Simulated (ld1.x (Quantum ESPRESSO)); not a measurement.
titanium: excitation energies, all-electron against RRKJ

| Item | Value |
| --- | --- |
| Element | titanium |
| Generator | ld1.x (Quantum ESPRESSO) 7.5 |
| Type | norm-conserving RRKJ (Kleinman–Bylander form) |
| Functional | LDA (PZ) |
| Relativity | scalar-relativistic |
| Frozen core | [Ne] |
| Valence charge | 12 |
| Reference configuration | 3s2 3p6 3d2 4s2 4p0 |
| Partial waves | 3p (bound): rc 1.55 bohr; 3d (bound): rc 1.15 bohr; 3s (bound): rc 1.25 bohr |
| Local potential | the s channel |
| Core correction | a·sin(br)/r model core, default radius (core density twice the valence density) |
| rho0 | 0.001 |

Occupied shells without a wave of their own: 4s. They enter only through the test configuration that unscreens the potential, and ld1.x also counts them in the model core charge.

Energies are relative to the spin-unpolarised reference configuration 3s2 3p6 3d2 4s2 4p0; without spin polarisation the order of configurations can differ from experiment. Spin-polarised rows fill each open shell by Hund’s rule, majority spin first. The frozen-core shift is the all-electron ΔE with the core orbitals held at their reference shape minus the fully relaxed ΔE.

ld1.x takes every shell without a wave as core, so the model core holds the 4s electrons as well and exchange and correlation see them twice. This cancels in the reference configuration, but the file is broken for other ones, and its errors say nothing about a proper core correction.

```json
{"valence configuration": "3s2 3p6 3d2 4s1 4p0", "charge": "+1", "ΔE all-electron (eV)": "7.536", "error AE − PS (meV)": "-343", "frozen-core shift (meV)": "+0.5"}
{"valence configuration": "3s2 3p6 3d2 4s0 4p0", "charge": "+2", "ΔE all-electron (eV)": "21.336", "error AE − PS (meV)": "-1265", "frozen-core shift (meV)": "+1.2"}
{"valence configuration": "3s2 3p6 3d1 4s0 4p0", "charge": "+3", "ΔE all-electron (eV)": "48.525", "error AE − PS (meV)": "-1913", "frozen-core shift (meV)": "-1.4"}
{"valence configuration": "3s2 3p6 3d2 4s0 4p2", "charge": "0", "ΔE all-electron (eV)": "6.434", "error AE − PS (meV)": "-375", "frozen-core shift (meV)": "+0.3"}
{"valence configuration": "3s2 3p6 3d2 4s0 4p1", "charge": "+1", "ΔE all-electron (eV)": "11.384", "error AE − PS (meV)": "-521", "frozen-core shift (meV)": "+0.6"}
{"valence configuration": "3s2 3p5 3d2 4s2 4p0", "charge": "+1", "ΔE all-electron (eV)": "45.508", "error AE − PS (meV)": "+6.1", "frozen-core shift (meV)": "+9.9"}
{"valence configuration": "3s2 3p6 3d2.5 4s1.5 4p0", "charge": "0", "ΔE all-electron (eV)": "0.324", "error AE − PS (meV)": "-68", "frozen-core shift (meV)": "+1.1"}
{"valence configuration": "3s2 3p6 3d2 4s2 4p0 (spin-polarised)", "charge": "0", "ΔE all-electron (eV)": "-0.670", "error AE − PS (meV)": "-6.8", "frozen-core shift (meV)": "+1.1"}
{"valence configuration": "3s2 3p6 3d2 4s1 4p0 (spin-polarised)", "charge": "+1", "ΔE all-electron (eV)": "6.292", "error AE − PS (meV)": "-504", "frozen-core shift (meV)": "+1.5"}
```

A variational frozen-core shift is positive and of second order in the change. This column holds negative values, so the frozen-core run of ld1.x carries numerical noise or an error of first order here, and the column gives no more than the rough size of the effect.

Timing: the run behind this needed 2.6 s of wall time on one thread (processor not recorded).
